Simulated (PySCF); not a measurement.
The aim was a calculation of H3B3O3, triplet, at a GFN2-xTB geometry (a higher spin typed on purpose: for a closed-shell molecule this is an excited state) with R2SCAN/6-31G (PySCF).

PySCF was given this input:
```python
from pyscf import gto, scf, dft

mol = gto.M(
    atom='''
B    -0.57929735    1.23469040    0.54800039
O    -1.39144833   -0.01119379    0.25335119
B    -0.71276192   -1.07949978   -0.10356768
O     0.61272747   -1.17870312   -0.33219028
B     1.37952710    0.02974943   -0.32505831
O     0.72703350    1.07183848    0.11902700
H    -1.17280564    2.10693703   -0.04258851
H    -1.34754767   -2.07949506   -0.21519720
H     2.49651289   -0.00767472   -0.66058948
''',
    basis='6-31g',
    spin=2,
    verbose=4,
)

mf = dft.UKS(mol)
mf.xc_code = 'r2scan'
mf.kernel()
mf.analyze()
```

It wrote (shortened):

```
PySCF version 2.14.0

[INPUT] verbose = 4
[INPUT] num. atoms = 9
[INPUT] num. electrons = 42
[INPUT] charge = 0
[INPUT] spin (= nelec alpha-beta = 2S) = 2
[INPUT] symmetry False subgroup None
[INPUT] Mole.unit = angstrom
[INPUT] Symbol           X                Y                Z      unit          X                Y                Z       unit  Magmom
[...]
nuclear repulsion = 201.361056710455
number of shells = 36
number of NR pGTOs = 144
number of NR cGTOs = 60
basis = 6-31g
ecp = {}

******** <class 'pyscf.dft.uks.UKS'> ********
method = UKS
initial guess = minao
damping factor = 0
level_shift factor = 0
DIIS = <class 'pyscf.scf.diis.CDIIS'>
diis_start_cycle = 1
diis_space = 8
diis_damp = 0
SCF conv_tol = 1e-09
SCF conv_tol_grad = None
SCF max_cycles = 50
direct_scf = True
direct_scf_tol = 1e-13
number electrons alpha = 22  beta = 20
XC library pyscf.dft.libxc version 7.1.2
    S. Lehtola, C. Steigemann, M. J. T. Oliveira, and M. A. L. Marques,  SoftwareX 7, 1–5 (2018)
XC functionals = LDA,VWN
    P. A. M. Dirac,  Math. Proc. Cambridge Philos. Soc. 26, 376 (1930)
    F. Bloch,  Z. Phys. 57, 545 (1929)
    S. H. Vosko, L. Wilk, and M. Nusair,  Can. J. Phys. 58, 1200 (1980)
radial grids:
    Treutler-Ahlrichs [JCP 102, 346 (1995); DOI:10.1063/1.469408] (M4) radial grids

becke partition: Becke, JCP 88, 2547 (1988); DOI:10.1063/1.454033
pruning grids: <function nwchem_prune>
grids dens level: 3
symmetrized grids: False
atomic radii adjust function: <function treutler_atomic_radii_adjust>
small_rho_cutoff = 0
<class 'pyscf.dft.uks.UKS'> does not have attributes  xc_code
Set gradient conv threshold to 3.16228e-05
tot grids = 113808
init E= -300.492322650519

cycle= 1 E= -299.353148990389  delta_E= 1.14  |g|= 0.689  |ddm|= 2.34

cycle= 2 E= -298.471937207007  delta_E= 0.881  |g|= 1.58  |ddm|= 1.73

cycle= 3 E= -299.505187859203  delta_E= -1.03  |g|= 0.304  |ddm|= 1.38

cycle= 4 E= -299.535255197958  delta_E= -0.0301  |g|= 0.162  |ddm|= 0.464

cycle= 5 E= -299.539000779593  delta_E= -0.00375  |g|= 0.113  |ddm|= 0.247

cycle= 6 E= -299.546874178065  delta_E= -0.00787  |g|= 0.02  |ddm|= 0.161

cycle= 7 E= -299.546854377856  delta_E= 1.98e-05  |g|= 0.0148  |ddm|= 0.0466

cycle= 8 E= -299.547079049879  delta_E= -0.000225  |g|= 0.00386  |ddm|= 0.0417

cycle= 9 E= -299.547092259663  delta_E= -1.32e-05  |g|= 0.000732  |ddm|= 0.00789

cycle= 10 E= -299.547092590753  delta_E= -3.31e-07  |g|= 0.000414  |ddm|= 0.00206

[...]
converged SCF energy = -299.547092744917  <S^2> = 2.0015852  2S+1 = 3.0010566
Total Energy =                        -299.547092744916711
[...]
spin_pop of  2 B 2py       0.03228
spin_pop of  2 B 2pz       0.00709
spin_pop of  2 B 3px      -0.00004
spin_pop of  2 B 3py       0.00089
spin_pop of  2 B 3pz       0.00011
spin_pop of  3 O 1s       -0.00000
spin_pop of  3 O 2s        0.00711
spin_pop of  3 O 3s       -0.00003
spin_pop of  3 O 2px       0.01476
spin_pop of  3 O 2py       0.09790
spin_pop of  3 O 2pz       0.07088
spin_pop of  3 O 3px       0.00012
spin_pop of  3 O 3py       0.00031
spin_pop of  3 O 3pz       0.00071
spin_pop of  4 B 1s       -0.00000
spin_pop of  4 B 2s        0.00447
spin_pop of  4 B 3s        0.00030
spin_pop of  4 B 2px       0.02081
spin_pop of  4 B 2py       0.01003
spin_pop of  4 B 2pz       0.07264
spin_pop of  4 B 3px       0.00026
spin_pop of  4 B 3py       0.00256
spin_pop of  4 B 3pz       0.00025
spin_pop of  5 O 1s       -0.00000
spin_pop of  5 O 2s        0.01298
spin_pop of  5 O 3s        0.00008
spin_pop of  5 O 2px       0.02713
spin_pop of  5 O 2py       0.18790
spin_pop of  5 O 2pz       0.01217
spin_pop of  5 O 3px       0.00034
spin_pop of  5 O 3py       0.00038
spin_pop of  5 O 3pz       0.00025
spin_pop of  6 H 1s        0.14346
spin_pop of  6 H 2s        0.00097
spin_pop of  7 H 1s        0.12477
spin_pop of  7 H 2s        0.00044
spin_pop of  8 H 1s        0.01086
spin_pop of  8 H 2s        0.00014
 ** Mulliken Spin Density (per atom)  **
spin density of  0 B =      0.90046
spin density of  1 O =      0.22853
spin density of  2 B =      0.04607
spin density of  3 O =      0.19175
spin density of  4 B =      0.11133
spin density of  5 O =      0.24123
spin density of  6 H =      0.14442
spin density of  7 H =      0.12522
spin density of  8 H =      0.01099
 ** Mulliken pop alpha/beta on meta-lowdin orthogonal AOs **
 ** Mulliken pop       alpha | beta **
In total            22.00000 | 20.00000
 ** Mulliken atomic charges   ( Nelec_alpha | Nelec_beta ) **
charge of  0B =     -0.05627  (     2.97837      2.07791 )
charge of  1O =     -0.22532  (     4.22693      3.99839 )
charge of  2B =      0.20460  (     2.42073      2.37467 )
charge of  3O =     -0.25738  (     4.22457      4.03282 )
charge of  4B =      0.18341  (     2.46396      2.35263 )
charge of  5O =     -0.14366  (     4.19244      3.95122 )
charge of  6H =      0.11474  (     0.51484      0.37042 )
charge of  7H =      0.11352  (     0.50585      0.38063 )
charge of  8H =      0.06637  (     0.47231      0.46132 )
Dipole moment(X, Y, Z, Debye):  0.46333, -0.66531, -1.03557
```

**Question.** Why isn't this the intended calculation, and what should change?

**Answer.** The functional was set on a name that is no attribute, so the default LDA ran. The run ends without an error, but with the wrong result: -299.54709 Eh against -301.82008 Eh for the correct input (2.27 Eh). Signs: functional in use LDA,VWN in place of r2scan. Mend: mf.xc.
```diff
 mf = dft.UKS(mol)
-mf.xc_code = 'r2scan'
+mf.xc = 'r2scan'
 mf.kernel()
```
